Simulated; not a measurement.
Saddle point of CH₅BF₂O, closed shell (BHOF₂ ([OH][B]([F])[F]) + CH₄ → CH₃BF₂ ([CH3][B]([F])[F]) + H₂O; bonds formed: B1–C6, O2–H5; bonds broken: B1–O2, H5–C6), PBE0-D4/def2-TZVP structure:

```
atom    x (Å)    y (Å)    z (Å)
  B1  -0.3606  -0.0784  -0.7180
  O2   0.7683   0.9398  -0.9992
  F3  -0.2513  -1.1781  -1.4818
  F4  -1.5661   0.5480  -0.7141
  H5   0.6820   0.4830   0.1427
  C6   0.1042  -0.5018   0.9537
  H7   0.3957   1.8245  -1.0910
  H8   0.1618   0.2148   1.7807
  H9   0.9110  -1.2299   1.0284
 H10  -0.8450  -1.0217   1.0986
```

Energies are electronic, without zero-point energy. Barriers and step energies count from the start structure reached by relaxing down the imaginary mode; all methods use the PBE0-D4 structures, on which another method's saddle can fall below an end. Computed with an electronic-structure code (basis: def2-TZVPP, with def2-QZVPP for the basis limit); correlated methods freeze the cores. B3LYP uses VWN-RPA correlation. Extrapolation: Hartree–Fock as exp(−7.88 √X), correlation as X^−2.97.

```tsv
method	barrier (eV)	step energy (eV)
SPW92	1.699	0.816
PBE-D4	2.174	0.987
BLYP-D4	2.510	1.095
r2SCAN-D4	2.321	1.033
B97M-V	2.557	1.087
PBE0-D4	2.326	1.009
B3LYP-D4	?	1.105
r2SCAN0-D4	2.421	1.043
BHLYP-D4	2.795	1.129
CAM-B3LYP-D4	2.566	1.080
wB97X-V	?	1.018
wB97M-V	2.464	1.004
B2PLYP	2.617	1.108
PBE-QIDH	2.441	1.028
RPA on PBE	?	1.055
HF	3.432	1.329
MP2	2.478	1.048
CCSD	2.688	1.082
CCSD(T)	2.560	1.049
```

Task: Fill in the withheld barriers. (An estimate is asked for; the value comes from the calculation.)

Result: By the calculation: wB97X-V 2.482; B3LYP-D4 2.598; RPA on PBE 2.553 eV. Each is the energy of the saddle less that of the start structure, by the same method.

For comparison, the barrier by CCSD(T) at an estimated basis limit (MP2 extrapolated from triple and quadruple zeta, plus CCSD(T) − MP2 in triple zeta) is 2.561 eV.

T1 diagnostic: at most 0.012.

Labels in which every atom is bracketed show which atoms are joined, not bond orders.

For scale, one of the runs: CCSD(T)/def2-TZVPP, 225 basis functions, launched by `dft run in.yaml --threads 4 --pin off --events-out ev --progress --plain --max-ram 9574MiB`. Time: 2.1 min of wall clock on 4 CPU threads of an Arm Neoverse V1; the host was shared. Peak host memory: 4.1 GiB.
